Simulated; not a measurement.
`Br[SiH]1C=N1` + NH₃ → `N[SiH]1C=N1` + HBr  (ligand exchange at the Si–Br bond)

Gas-phase electronic energies from the program, PBE0-D4/def2-TZVP geometries. CCSD(T)/CBS is the MP2 limit (def2-TZVPP, def2-QZVPP) plus CCSD(T) − MP2 in def2-TZVPP, frozen cores. This one scheme is used for every species. Functionals use def2-TZVPP. HSE06 is defined as in plane-wave codes. For Br outer-core shells are correlated without core-valence functions, which leaves a few kJ/mol of doubt a bond. Scalar relativity is left out up to krypton. Each species was taken in one conformer, which may not be the lowest.

`Br[SiH]1C=N1`:

Z-matrix (Å, degrees):
```
Si
C 1 1.764
N 1 1.774 2 42.5
Br 1 2.194 2 122.7 3 98.6
H 1 1.469 2 125.0 3 -97.7
H 2 1.091 1 162.0 3 -176.1
```

NH₃:

Z-matrix (Å, degrees):
```
N
H 1 1.013
H 1 1.013 2 107.1
H 1 1.013 2 107.1 3 -114.5
```

`N[SiH]1C=N1`:

Z-matrix (Å, degrees):
```
Si
C 1 1.762
N 1 1.772 2 42.9
N 1 1.694 2 124.3 3 103.2
H 1 1.473 2 124.1 3 -97.4
H 2 1.094 1 163.8 3 -172.5
H 4 1.006 1 123.2 2 -16.4
H 4 1.006 1 121.4 2 -177.2
```

HBr:

Z-matrix (Å, degrees):
```
Br
H 1 1.420
```

Is it downhill or uphill in electronic energy at CCSD(T)/CBS, and by how much? (Best estimate.)

Computed: Uphill: ΔE = +0.35 eV.

What do these levels give: PBE-QIDH, HSE06, CAM-B3LYP, CCSD(T)/def2-SVP, SCS-MP2/def2-TZVPP, HF/CBS(def2)? (An estimate is asked.)

The calculation gave: PBE-QIDH 0.35, HSE06 0.37, CAM-B3LYP 0.23, CCSD(T)/def2-SVP 0.30, SCS-MP2/def2-TZVPP 0.31, HF/CBS(def2) 0.22 eV.

Largest T1 diagnostic among the species: 0.013.

Leaving LDA and LC-ωPBE aside and taking each functional with its dispersion term where it has one, the values, not all of them listed here, spread over 0.16 eV, from CAM-B3LYP-D4 to PBE-D4. LDA lies −0.11 eV from PBE without D4. At CCSD(T), def2-SVP lies −0.04 eV from the extrapolated value and def2-TZVPP −0.04 eV.

Wall-clock times of runs on species here (2 to 8 atoms): PBE0-D4/def2-TZVPP single point (4 runs), 0.46 to 2.8 s each; CCSD(T)/def2-SVP single point (4 runs), 0.45 to 2.3 s each; CAM-B3LYP-D4/def2-TZVPP single point (4 runs), 0.53 to 3.2 s each; CCSD(T)/def2-QZVPP single point (2 runs), 6.5 to 10 s each; MP2/def2-QZVPP single point (2 runs), 13 to 18 s each; PBE0-D4/def2-TZVP vibrational analysis (4 runs), 3.5 s to 1.7 min each. They ran on 2 threads of various AMD EPYC, Arm Neoverse and Intel Xeon processors. The hosts were shared, so the times are rough. The program was a development build.
